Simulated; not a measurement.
Rh I, 45 electrons, occupied as [Kr] 4d8 5s1.

Method: Dirac Kohn-Sham, BLYP, spin-unpolarised, spherical densities, finite nucleus; open shells are shared between the two j in proportion to 2j + 1; Fermi nuclear charge, rms radius 4.4945 fm; computed with a radial shooting solver on a logarithmic mesh with Libxc functionals.

Energy parts (eV):
total: -130220.249
kinetic: 135761.428
electron-nucleus: -315236.055
Hartree: 53046.433
exchange-correlation: -3792.056

Orbitals (lengths in bohr, moments of r in powers of bohr):
orbital  occ.  eigenvalue (eV)   <1/r>      <r>
1s1/2       2        -23029.45   47.05  0.03263
2s1/2       2        -3337.930   10.79   0.1416
2p1/2       2        -3090.912   10.77   0.1203
2p3/2       4        -2946.213   10.18   0.1252
3s1/2       2        -596.1758   3.742   0.3906
3p1/2       2        -499.4890   3.646   0.3831
3p3/2       4        -474.6010   3.502   0.3939
3d3/2       4        -303.2888   3.330   0.3684
3d5/2       6        -298.3797   3.293   0.3719
4s1/2       2         -82.3543   1.410   0.9795
4p1/2       2         -52.9757   1.287    1.060
4p3/2       4         -49.0511   1.241    1.091
4d3/2     3.2          -6.0672  0.8717    1.582
4d5/2     4.8          -5.6750  0.8573    1.610
5s1/2       1          -4.3191  0.3885    3.306
5p1/2       0          -0.9427  0.2502    5.193

The highest occupied level is 5s1/2 at -4.319 eV. The electron density at the nucleus is 1.21e+05 e/bohr^3. Summed over all electrons, <r^2> = 51.83 bohr^2, which gives a Langevin (diamagnetic) susceptibility term of -41 x 10^-6 cm^3/mol. For comparison, the ionisation energy in NIST's Atomic Spectra Database is 7.459 eV (measured). In exact Kohn-Sham theory the highest level is minus the ionisation energy, but local and semilocal functionals leave it too shallow, through self-interaction and a potential that decays too fast; potentials with the right tail come closer. The density falls to 0.001 e/bohr^3 at r = 4.43 bohr.

Run on one thread of a shared host, so times are rough (Arm Neoverse N1): 0.2 s of CPU time, 0.2 s wall, 15 iterations on 2440 mesh points.

Beside tabulated values, note that spin-unpolarised runs miss the spin-polarisation part of the exchange energy of open shells.
